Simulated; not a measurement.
`C[CH]([GeH3])Br` → `CCBr` + `[GeH2]`  (germylene formation by 1,1-elimination)

Program: an electronic-structure code. Geometries: PBE0-D4/def2-TZVP. ΔE: electronic, gas phase. CCSD(T)/CBS adds triple-zeta CCSD(T) − MP2 to the extrapolated MP2 energy (def2 sets, frozen cores). DFT in def2-TZVPP. For Br, Ge outer-core shells are correlated without core-valence functions, which leaves a few kJ/mol of doubt a bond. Scalar relativity is left out up to krypton.

CCSD(T)/CBS gives +152.6 kJ/mol.

Problem. Another level gave +151.6 kJ/mol. Which?
A. SCS-MP2/def2-TZVPP
B. PBE0/def2-TZVPP
C. ωB97X-V/def2-TZVPP
D. ωB97M-V/def2-TZVPP

Solution. C. ωB97X-V 151.6, ωB97M-V 138.5, SCS-MP2/def2-TZVPP 156.3, PBE0 142.9 kJ/mol.

Largest T1 diagnostic among the species: 0.012.

The D4 term adds +16.7 kJ/mol with B3LYP and +9.0 kJ/mol with PBE0; it sums over pairs of atoms, weighted by their polarisabilities, and B3LYP, whose exchange is more repulsive, gets the larger term. From PBE to PBE0 (25 % exact exchange), in def2-TZVPP and without D4, ΔE moves by +9.0 kJ/mol.

B3LYP here is the variant with VWN-RPA as its local correlation; programs differ in this.

CCSD(T)/CBS has its own doubt, a few kJ/mol and more with outer-core shells, so smaller differences from it don't rank the levels.

Wall times of runs on species here (3 to 11 atoms): PBE0-D4/def2-TZVPP single point (3 runs), 0.55 to 6 s each; PBE0-D4/def2-TZVP vibrational analysis (2 runs), 3 to 60 s each. They ran on 2 threads of AMD EPYC 7R13 (where recorded). Some hosts were shared, and the program was a development build.
